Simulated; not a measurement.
`CC1(S)[SiH2]S1` + H₂ → `CC1[SiH2]S1` + H₂S  (hydrogenolysis of a C–S bond)

Isolated molecules relaxed with PBE0-D4/def2-TZVP; ΔE leaves out vibrations. CCSD(T)/CBS adds triple-zeta CCSD(T) − MP2 to the extrapolated MP2 energy (def2 sets, frozen cores). This one scheme is used for every species. DFT in def2-TZVPP. B3LYP here is the variant with VWN-RPA as its local correlation; programs differ in this. Each species was taken in one conformer, which may not be the lowest.

`CC1(S)[SiH2]S1`:

Cartesian coordinates in Å:
```
C -1.187 0.219 -0.616
C -0.007 -0.214 0.221
S 0.036 -1.952 0.623
Si 1.655 0.588 0.031
S 0.384 0.973 1.634
H -1.110 1.273 -0.891
H -2.121 0.083 -0.063
H -1.241 -0.384 -1.525
H -1.095 -1.994 1.354
H 2.877 -0.213 0.253
H 1.806 1.620 -1.019
```

H₂:

Cartesian coordinates in Å:
```
H 0.145 -0.164 -0.302
H -0.145 0.164 0.302
```

`CC1[SiH2]S1`:

Z-matrix (Å, degrees):
```
C
C 1 1.506
H 1 1.092 2 111.4
H 1 1.094 2 110.1 3 -120.0
H 1 1.093 2 111.3 3 120.3
Si 2 1.845 1 123.2 3 28.2
S 2 1.874 1 115.9 3 -51.7
H 2 1.088 1 114.1 3 179.1
H 6 1.480 2 118.3 1 -0.4
H 6 1.480 2 120.6 1 146.1
```

H₂S:

```xyz
3

S     0.204   -0.425   -0.402
H    -0.958    0.228   -0.249
H     0.754    0.197    0.651
```

```
             level  ΔE (kJ/mol)  difference from CCSD(T)/CBS
         r2SCAN-D4        -62.9                          0.0
           PBE0-D4        -64.4                         -1.5
          B3LYP-D4        -63.9                         -1.0
           ωB97X-V        -67.7                         -4.8
           ωB97M-V        -66.4                         -3.5
            B2PLYP        -71.6                         -8.7
               PBE        -67.1                         -4.2
            r2SCAN        -65.3                         -2.4
              PBE0        -73.2                        -10.3
             B3LYP        -80.5                        -17.6
     HF/def2-TZVPP        -99.1                        -36.2
CCSD(T)/def2-TZVPP        -67.7                         -4.8
     HF/def2-QZVPP        -99.2                        -36.3
    MP2/def2-QZVPP        -52.6                         10.3
SCS-MP2/def2-QZVPP        -60.9                          2.0
      HF/CBS(def2)        -99.2                        -36.3
       CCSD(T)/CBS        -62.9                            0
```

Largest T1 diagnostic among the species: 0.012.

From PBE to PBE0 (25 % exact exchange), in def2-TZVPP and without D4, ΔE moves by −6.1 kJ/mol. In def2-TZVPP, CCSD(T) changes the Hartree–Fock value by +31.5 kJ/mol (the triples alone add +8.3 kJ/mol) and MP2 changes it by +43.8 kJ/mol. The D4 term adds +16.6 kJ/mol with B3LYP and +8.8 kJ/mol with PBE0; it sums over pairs of atoms, weighted by their polarisabilities, and B3LYP, whose exchange is more repulsive, gets the larger term.

CCSD(T)/CBS has its own doubt, a few kJ/mol and more with outer-core shells, so smaller differences from it don't rank the levels.

Wall-clock times of runs on species here (2 to 11 atoms): B97M-V/def2-TZVPP single point (3 runs), 0.15 to 14 s each on 2 threads; PBE0-D4/def2-TZVP vibrational analysis (3 runs), 0.15 s to 3.2 min each on 2 threads; r2SCAN-D4/def2-TZVPP single point (4 runs), 0.2 to 7.5 s each on 2 to 4 threads; wB97X-V/def2-TZVPP single point (4 runs), 0.15 to 12 s each on 2 to 4 threads; PBE0-D4/def2-TZVP relaxation (4 runs), 0.15 to 35 s each on 2 to 4 threads; CCSD(T)/def2-TZVPP single point (4 runs), 0.1 s to 2.6 min each on 2 to 4 threads. They ran on Arm Neoverse V1 or Arm Neoverse V2 (where recorded). Some hosts were shared with other jobs. The program was a development build.
